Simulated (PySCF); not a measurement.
C6H7N3 (charge +1 and doublet state).
Z-matrix (Å and degrees, GFN2-xTB geometry), rows numbered from 1:
```
C 
C   1  1.4673
N   2  1.3086  1  121.52
C   3  1.3002  2  125.00  1   179.49
C   4  1.4056  3  118.77  2     0.03
N   5  1.3007  4  117.66  3     0.31
C   6  1.3041  5  124.07  4    -0.25
C   7  1.4700  2  122.06  1     0.59
N   8  1.2462  7  122.31  2    -0.58
H   1  1.0877  2  109.73  3     3.52
H   1  1.0906  2  110.52  3  -117.33
H   1  1.0902  2  110.98  3   125.10
H   4  1.0807  3  118.74  2  -179.86
H   5  1.0794  4  123.14  3  -179.62
H   8  1.0951  7  112.01  2   179.44
H   9  1.0131  8  120.95  7   179.98
```

The hyperfine couplings belong to this conformer and change with its torsions.

As a line formula: `[H]/N=C/C1=N[CH][CH+]N=C1C` [radical] (charge +1).

Computed with UKS B3LYP, pcH-1 on C H N, non-relativistic, mean-field spin-orbit, GIAO in PySCF 2.14.0. One conformer (not necessarily the lowest) at the GFN2-xTB geometry, without solvent, vibrations or thermal averaging. A GFN2-xTB geometry isn't a minimum of the functional, and hyperfine couplings can be far from their values at a DFT geometry, by a factor of two or more for some ions and for spin on atoms past the first row. The SCF solution wasn't tested for stability.

Q: Predict the first-order ENDOR lines of N3, N6, N9, H15, H13, H14, H16 and H10/H11/H12 under fast tumbling at B = 1216.2 mT (Q band).

A: ν± = |νn ± a/2|, one line for each electron-spin manifold; νn = |g_N| × 7.62259 MHz/T × B.

```json
{"nuclei": "N3", "isotope": "14N", "g_N": "0.4038", "νn (MHz)": "3.74", "a_iso (MHz)": "55.67", "lower line (MHz)": "24.09", "upper line (MHz)": "31.58"}
{"nuclei": "N6", "isotope": "14N", "g_N": "0.4038", "νn (MHz)": "3.74", "a_iso (MHz)": "47.82", "lower line (MHz)": "20.17", "upper line (MHz)": "27.66"}
{"nuclei": "N9", "isotope": "14N", "g_N": "0.4038", "νn (MHz)": "3.74", "a_iso (MHz)": "28.40", "lower line (MHz)": "10.46", "upper line (MHz)": "17.94"}
{"nuclei": "H15", "isotope": "1H", "g_N": "5.5857", "νn (MHz)": "51.78", "a_iso (MHz)": "96.64", "lower line (MHz)": "3.46", "upper line (MHz)": "100.10"}
{"nuclei": "H13", "isotope": "1H", "g_N": "5.5857", "νn (MHz)": "51.78", "a_iso (MHz)": "81.76", "lower line (MHz)": "10.90", "upper line (MHz)": "92.66"}
{"nuclei": "H14", "isotope": "1H", "g_N": "5.5857", "νn (MHz)": "51.78", "a_iso (MHz)": "60.93", "lower line (MHz)": "21.32", "upper line (MHz)": "82.25"}
{"nuclei": "H16", "isotope": "1H", "g_N": "5.5857", "νn (MHz)": "51.78", "a_iso (MHz)": "36.01", "lower line (MHz)": "33.78", "upper line (MHz)": "69.79"}
{"nuclei": "H10/H11/H12", "isotope": "1H", "g_N": "5.5857", "νn (MHz)": "51.78", "a_iso (MHz)": "9.60", "lower line (MHz)": "46.98", "upper line (MHz)": "56.58"}
```

Q: Which pairs are centred on the nuclear Larmor frequency, and which on half the coupling?

A: Centred on νn, since |a| < 2νn: H15, H13, H14, H16 and H10/H11/H12. Centred on |a|/2 and split by 2νn: N3, N6 and N9.

Q: At what field would the lower line of H10/H11/H12 fall to zero frequency?

A: Where νn = |a|/2, that is B = 4.80 MHz/(5.5857 × 7.62259 MHz/T) = 113 mT, as far as first order holds there.

Class means assume fast exchange of nuclei equivalent by connectivity; if that motion is slow, each nucleus keeps its own coupling. The three 1H nuclei of mean +9.6 MHz run from -3.7 to 33.8 MHz in the frozen geometry.

Hardware: one thread of an Arm Neoverse V1, no GPU (shared host). Cost: 91 s wall (with the writing of density and orbital grids), 1.1 GiB resident at most.

The SMILES draws the unpaired electron on C5; the largest computed Mulliken spin population is on N3 (0.35 against 0.03).
